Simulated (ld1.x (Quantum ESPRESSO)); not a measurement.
Building the RRKJ potential for Rb (LDA (PZ), scalar-relativistic).

ld1.x (Quantum ESPRESSO) 7.5 input, shortened:

```
&input
   title='Rb', zed=37., rel=1, dft='PZ', iswitch=3,
   config='[Kr] 4d-2 5s1 5p0'
 /
 &inputp
   pseudotype=2, tm=.false., rho0=0.001, lloc=-1, rcloc=3.80,
   nlcc=.false.
 /
3
5S  1  0   1.00   0.00  3.50  3.50  0.0
5P  2  1   0.00   0.00  3.55  3.55  0.0
4D  3  2  -2.00   0.35  3.80  3.80  0.0
 &test
   configts(1)='5s1 5p0'
 /
```

Does this generation succeed?

No. ld1.x (Quantum ESPRESSO) 7.5 stopped with "compute_chi: n is too large": the Bessel-function wave could not be built (negative determinant in compute_phi), and the routine for χ then failed on it.

Cost: the calculation behind this lasted 1.2 s of wall time on one thread (processor not recorded).
